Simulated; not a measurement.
Program: an electronic-structure code.

Input file:

```yaml
crystal:
  periodic: [false, false, false]
  atoms:
    - { symbol: C, position_ang: [-1.699857, 0.493309, -1.083798] }
    - { symbol: In, position_ang: [-2.046171, -1.32043, 0.425348] }
    - { symbol: Si, position_ang: [1.855995, -0.28077, 1.026527] }
    - { symbol: O, position_ang: [0.666141, -0.922487, 0.0318] }
    - { symbol: F, position_ang: [1.16166, 0.373501, 2.36902] }
    - { symbol: H, position_ang: [-0.749929, 0.880496, -1.537241] }
    - { symbol: H, position_ang: [-2.168547, 1.373213, -0.577368] }
    - { symbol: H, position_ang: [-2.353126, 0.240493, -1.955571] }
    - { symbol: H, position_ang: [2.606215, 0.820087, 0.339471] }
    - { symbol: H, position_ang: [2.718944, -1.42191, 1.453873] }
    - { symbol: H, position_ang: [0.074276, -0.292502, -0.471462] }
basis:
  gaussian: { orbitals: def2-SVP }
hamiltonian:
  xc: revpbe
neb:
  order_check: false
  images: 5
  f_tol: 0.2
  max_iterations: 8
  final_atoms:
    - { symbol: C, position: [-1.85880656, 1.09708569, -1.33986497] }
    - { symbol: In, position: [0.71072488, -2.5832185, 0.79631089] }
    - { symbol: Si, position: [2.53432617, -0.2316078, 0.93791001] }
    - { symbol: O, position: [1.22484264, -0.61451658, 2.14314077] }
    - { symbol: F, position: [1.40165633, -0.42939186, -0.41658277] }
    - { symbol: H, position: [-1.83025241, 2.12893867, -1.73916021] }
    - { symbol: H, position: [-2.51416065, 1.06852082, -0.44757663] }
    - { symbol: H, position: [-2.26572168, 0.41774457, -2.11350752] }
    - { symbol: H, position: [2.84457467, -1.83473522, 0.91668328] }
    - { symbol: H, position: [0.6539763, 0.14822583, 2.35152453] }
    - { symbol: H, position: [-0.83555868, 0.77595438, -1.06827838] }
  initial_path: idpp
```

Command:

```bash
$ dft run input.yaml --threads 2 --pin off --max-ram 3072MiB --backend cpu --events-out ev --progress --plain --runs-dir out
```

Problem. What happens when this is run?

Solution. The program refused the input.

```
Error: 11 input errors — fix all and re-run
  1. invalid value for `neb.final_atoms`: atom 0 takes position alone, and under basis.gaussian position_ang alone
  2. invalid value for `neb.final_atoms`: atom 1 takes position alone, and under basis.gaussian position_ang alone
  3. invalid value for `neb.final_atoms`: atom 2 takes position alone, and under basis.gaussian position_ang alone
  4. invalid value for `neb.final_atoms`: atom 3 takes position alone, and under basis.gaussian position_ang alone
  5. invalid value for `neb.final_atoms`: atom 4 takes position alone, and under basis.gaussian position_ang alone
  6. invalid value for `neb.final_atoms`: atom 5 takes position alone, and under basis.gaussian position_ang alone
  7. invalid value for `neb.final_atoms`: atom 6 takes position alone, and under basis.gaussian position_ang alone
  8. invalid value for `neb.final_atoms`: atom 7 takes position alone, and under basis.gaussian position_ang alone
  9. invalid value for `neb.final_atoms`: atom 8 takes position alone, and under basis.gaussian position_ang alone
 10. invalid value for `neb.final_atoms`: atom 9 takes position alone, and under basis.gaussian position_ang alone
 11. invalid value for `neb.final_atoms`: atom 10 takes position alone, and under basis.gaussian position_ang alone
```

The revPBE/def2-SVP path search behind this (11 atoms in its input) lasted 0.03 s of wall time on 2 threads of Arm Neoverse V1. The host was shared with other jobs. The program was a development build.
